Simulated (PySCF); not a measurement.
Compound: C5H6ClO2 (doublet state).
Atom-mapped SMILES: `[CH3:1]/[C:2]([CH2:3][O:4])=[C:5](/[Cl:6])[CH:7]=[O:8]` (hydrogens: H9, H10, H11 on C1; H12, H13 on C3; H14 on C7)

Computed with UKS B3LYP, pcH-1 on C Cl H O, non-relativistic, mean-field spin-orbit, GIAO in PySCF. The structure is a single GFN2-xTB conformer in the gas phase; no vibrational or solvent corrections. A GFN2-xTB geometry isn't a minimum of the functional, and hyperfine couplings can be far from their values at a DFT geometry.

Output of the driver script. Atoms in this output count from 0.

```
UKS, coarse grid
  cycle   1  E = -804.26209945  |g| = 9.59e-01
  cycle   2  E = -795.01532847  |g| = 3.35e+00
  cycle   3  E = -804.38006547  |g| = 7.14e-01
  cycle   4  E = -804.46108731  |g| = 7.16e-01
  cycle   5  E = -804.68605298  |g| = 2.03e-01
  cycle   6  E = -804.69594097  |g| = 1.79e-01
  cycle   7  E = -804.70600924  |g| = 9.18e-02
  cycle   8  E = -804.70913317  |g| = 5.40e-02
  cycle   9  E = -804.71032122  |g| = 1.50e-02
  cycle  10  E = -804.71043251  |g| = 4.90e-03
  cycle  11  E = -804.71044286  |g| = 2.03e-03
  cycle  12  E = -804.71044551  |g| = 7.65e-04
UKS, final grid
  cycle   1  E = -804.71046462  |g| = 1.41e-03
  cycle   2  E = -804.71046178  |g| = 3.03e-03
  cycle   3  E = -804.71046545  |g| = 2.82e-04
  cycle   4  E = -804.71046548  |g| = 4.10e-05
  cycle   5  E = -804.71046548  |g| = 3.52e-05
  cycle   6  E = -804.71046548  |g| = 1.73e-05
E = -804.71046548 Eh   <S^2> = 0.7548 (exact 0.7500)
g shifts (ppm)      1          2          3
  rmc          -271       -271       -271
  gc            -12         26         44
  oz_so         -34       5716      34827
  total        -317       5471      34600
hyperfine (MHz)  atom isotope    a_iso     a_fc   dipolar eigenvalues
    0   13C      -0.50      -0.50     -0.69     -0.64      1.33
    1   13C      -8.91      -8.91     -4.81      1.25      3.56
    2   13C     -46.35     -46.35     -8.24      3.78      4.46
    3   17O     -48.49     -48.49   -248.43    123.50    124.93
    4   13C       4.86       4.86     -4.48     -3.34      7.82
    5  35Cl       0.05       0.05     -0.90      0.02      0.89
    6   13C      -2.49      -2.49     -0.90      0.22      0.69
    7   17O      -1.08      -1.08     -5.14      2.51      2.63
    8    1H      -1.56      -1.56     -1.43     -1.09      2.52
    9    1H       0.21       0.21     -5.35     -4.56      9.91
   10    1H      -1.59      -1.59     -1.57     -1.27      2.84
   11    1H     265.96     265.96     -8.48     -4.10     12.58
   12    1H     261.23     261.23     -8.50     -4.08     12.58
   13    1H      -0.21      -0.21     -0.68     -0.58      1.26
```

**Question.** The SCF converged. Which of these numbers needs a check, and why?

**Answer.** The largest g shift is +0.035, past the limit of 0.03 at which the run flags a species of elements up to argon. The orbital-Zeeman/spin–orbit term is second order, a sum of spin–orbit matrix elements over excitation energies, so it grows and becomes less reliable as an excited state comes close; a shift of this size calls for a check with another method. The contact and dipolar couplings don't rest on that expansion, but they belong to the state that the SCF found, and a close-lying state with the spin in another orbital would have other couplings; no stability test was run. The run left out the spin–orbit part of the hyperfine coupling.

**Question.** Where is the spin in this solution (atoms counted from 1)?

**Answer.** The Mulliken spin populations are largest on O4 (+0.82), H12 (+0.12), H13 (+0.11) and C3 (-0.08). O4 is the only atom above +0.15. The positive populations add up to 1.11 and the negative ones to -0.11, together 2S = 1. ⟨S²⟩ = 0.7548 against the exact 0.7500, so spin contamination is small. 

**Question.** Average a_iso over equivalent nuclei, turn it into first-order splittings with g = 2.0023, and give the multiplets for abundant isotopes (0.05 mT or more).

**Answer.** 
```json
{"nuclei (from 1)": "H12/H13", "isotope": "1H", "I": "1/2", "position": "2 bonds from O4", "a_iso (MHz)": "263.6", "|a| (mT)": "9.41", "splits into": "1:2:1 triplet"}
```

Class means assume fast exchange of nuclei equivalent by connectivity; if that motion is slow, each nucleus keeps its own coupling.

On Arm Neoverse V2, one thread, no GPU, shared host with 96 logical CPUs at a one-minute load of 42, this took 70 s wall (grids of density and orbitals included) and 1.1 GiB of memory at its peak.
